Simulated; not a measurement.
Task: Coulomb parameter of the 3d shell of the nickel ion Ni+ in the model configuration [Ar] 3d8 4s1, as a second difference U = [E(n + 0.5) + E(n - 0.5) - 2 E(n)] / (0.5)^2 with all orbitals relaxed. "Bare": the charge of the atom changes with n. "Screened": the 4s shell takes up the change at fixed total charge, which measures U(3d,3d) + U(4s,4s) - 2 U(3d,4s). Calculated with a radial shooting solver on a logarithmic mesh with Libxc functionals: Dirac Kohn-Sham, LDA (Slater exchange, Perdew-Wang correlation), spin-unpolarised, spherical densities, finite nucleus; open shells are shared between the two j in proportion to 2j + 1; Fermi nuclear charge, rms radius 3.7757 fm. Estimate both.

Result: U(bare) = 15.359 eV, U(screened by 4s) = 3.775 eV.

Timing: 5 timed runs behind this needed 0.12 to 0.13 s of wall time each (median 0.12 s), on one thread (processor not recorded).
